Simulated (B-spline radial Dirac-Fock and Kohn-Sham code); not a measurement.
**X-ray lines that fill the L3 vacancy in Md**

System: neutral mendelevium in the configuration [Rn] 5f13 7s2.

Calculated with an atomic code on a B-spline grid, using one-electron (LDA, Dirac) transition rates at Dirac-Fock energies.

```
 line  multipole  energy (eV)  width (meV)  share (%)  tabulated share (%)
   Lℓ         E1      13909.0          285       5.17                 5.27
L3-M2         E2      14346.6         3.83     0.0692                    –
L3-M3         E2      15793.0         3.55     0.0642                    –
  Lα2         E1      16463.9          414       7.49                 7.47
  Lα1         E1      16736.7         3630       65.7                 65.5
  Lβ6         E1      19325.5         74.1       1.34                 1.36
 Lβ15         E1      20245.7         86.0       1.56                 1.57
  Lβ2         E1      20315.9          800       14.5                 14.6
L3-N6         E2            –         1.57     0.0284                    –
L3-N7         E2            –         8.56      0.155                    –
  Lβ7         E1      20880.1         20.5      0.371                0.373
L3-O4         E1      21194.8         18.5      0.334                    –
  Lβ5         E1      21210.1          171       3.10                    –
L3-P1         E1      21289.1         4.09     0.0741                    –
L3-O7         E2      21352.0         1.11     0.0201                    –
```

The listed lines hold 99.9 % of the radiative rate. A dash stands for an energy that rests on an unreliable hole state. The radiative width is 5.53 eV in the length form and 5.61 eV in the velocity form; the two differ because the transition energies are not eigenvalue differences of the potential that gave the orbitals. Tabulated shares: Scofield radiative rates as tabulated in xraylib 4.2.
